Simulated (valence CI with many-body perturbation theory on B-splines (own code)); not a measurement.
Results of a calculation; reference values are marked as such.
## Basis-set convergence for Mt XCVII

Level of theory: configuration interaction combined with many-body perturbation theory (CI+MBPT): three valence electrons over a frozen Dirac-Fock core [Ne], a basis of 9 s, 9 p, 8 d, 6 f, 3 g, 1 h functions for each j, with the one-electron correlation potential Σ1, the two-electron term Σ2, the three-electron term Σ3, Breit, model QED; selected CI, second order for the rest, scaled by the run's own slope (own B-spline code, finite nucleus).

The last digits are not significant, and no measured levels were compared; by estimate large intervals hold to a few tenths of a per cent, small ones and those within an open d or f shell to about a per cent.

The reference run has the lowest level (3s^2 3p1/2) J=1/2 and an ionisation energy of 18166.8 eV. Its largest variational space holds 8381 state functions.

Levels are named by their leading jj configuration (3d3/2^4 stands for four electrons in 3d with j = 3/2), which in mixed levels can hold well under half, so a name can repeat and another be missing. Letters in brackets count levels of one name in rising energy.

Changed runs:
A. basis 6 s, 6 p, 5 d, 3 f, 1 g
B. basis 5 s, 5 p, 4 d, 2 f

Excitation energies of the reference run in cm⁻¹, and shifts in cm⁻¹:

```
                     Level  Reference       A      B
        (3s 3p1/2^2) J=1/2    2579270    -107   -234
        (3s^2 3p3/2) J=3/2   20922500     +10   -118
(3s 3p1/2 3p3/2) J=3/2 [a]   23048700    -210   -827
    (3s 3p1/2 3p3/2) J=5/2   23301000     +90   -137
(3s 3p1/2 3p3/2) J=3/2 [b]   23481300     +33   -195
    (3s 3p1/2 3p3/2) J=1/2   23704600     +48    -44
        (3s^2 3d3/2) J=3/2   24132300    +334   +908
(3s 3p1/2 3d3/2) J=3/2 [a]   25800100    -124   -644
    (3s 3p1/2 3d3/2) J=5/2   26074900    +212   +142
     (3p1/2^2 3p3/2) J=3/2   26114700     -76   -344
    (3s 3p1/2 3d3/2) J=1/2   26482300    +294   +468
(3s 3p1/2 3d3/2) J=3/2 [b]   26690400    +261   +750
    Ionisation energy (eV)    18166.8  -0.018  -0.09
```

Time and hardware: 3 timed runs behind this took 11 to 17 s of wall time each, on one thread of Arm Neoverse V1. The hosts were shared with other jobs.
